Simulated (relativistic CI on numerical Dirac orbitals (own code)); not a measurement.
## Np26+: q coefficients

Calculated at this level of theory: Dirac-Coulomb-Breit CI, separate exchange-only KLI orbitals for each configuration, derivatives by finite differences, unscaled Slater integrals, QED left out (own radial code, finite nucleus).

CI space (outside the closed core [Kr] 4d10 4f14): 5s²5p⁵, 5s5p⁶, 5s²5p⁴5d, 5s5p⁵5d, 5s²5p⁴5f, 5s5p⁵5f. Double excitations out of closed p, d and f shells are left out; levels of such configurations are missing from the list, as are those of other unlisted configurations, and high levels can miss mixing partners.

With x = (α/α₀)² − 1 an excitation energy changes as ω = ω₀ + qx; K = 2q/ω₀ is the relative enhancement. Terms are leading LS components, so labels can repeat.

Lowest level 5s²5p⁵ ²P°3/2.

| Level | ω₀ (cm⁻¹) | q (cm⁻¹) | K |
| --- | --- | --- | --- |
| 5s²5p⁵ ²P°1/2 | 572686 | 812500 | 2.84 |
| 5s²5p⁴5d ⁴D3/2 | 823960 | 37740 | 0.0916 |
| 5s²5p⁴5d ⁴D5/2 | 835681 | 45520 | 0.109 |
| 5s²5p⁴5d ⁴P1/2 | 838277 | 53120 | 0.127 |
| 5s²5p⁴5d ²F7/2 | 848752 | 39750 | 0.0937 |
| 5s²5p⁴5d ²D3/2 | 892533 | 44280 | 0.0992 |
| 5s²5p⁴5d ²F7/2 | 927974 | 139600 | 0.301 |
| 5s²5p⁴5d ⁴F9/2 | 932204 | 139000 | 0.298 |
| 5s²5p⁴5d ²P1/2 | 944436 | 209400 | 0.443 |
| 5s²5p⁴5d ²D5/2 | 1002080 | 141600 | 0.283 |
| 5s²5p⁴5d ²D3/2 | 1032633 | 155500 | 0.301 |
| 5s²5p⁴5d ²D5/2 | 1051613 | 163600 | 0.311 |
| 5s5p⁶ ²S1/2 | 1184071 | 864900 | 1.46 |
| 5s²5p⁴5d ⁴D1/2 | 1371510 | 854300 | 1.25 |
| 5s²5p⁴5d ⁴D3/2 | 1396609 | 856200 | 1.23 |
| 5s²5p⁴5d ⁴F5/2 | 1417999 | 849800 | 1.2 |
| 5s²5p⁴5d ²G7/2 | 1423900 | 851600 | 1.2 |
| 5s²5p⁴5d ⁴D7/2 | 1487978 | 955500 | 1.28 |
| 5s²5p⁴5d ²P3/2 | 1506880 | 902600 | 1.2 |
| 5s²5p⁴5d ²D5/2 | 1513704 | 819600 | 1.08 |
| 5s²5p⁴5d ²S1/2 | 1517073 | 831800 | 1.1 |
| 5s²5p⁴5d ²P3/2 | 1517161 | 880800 | 1.16 |
| 5s²5p⁴5d ²G9/2 | 1519561 | 952800 | 1.25 |

At this charge energies of transitions that change n are usually good to better than 1 %, and those within a shell (Δn = 0) to a few per cent.
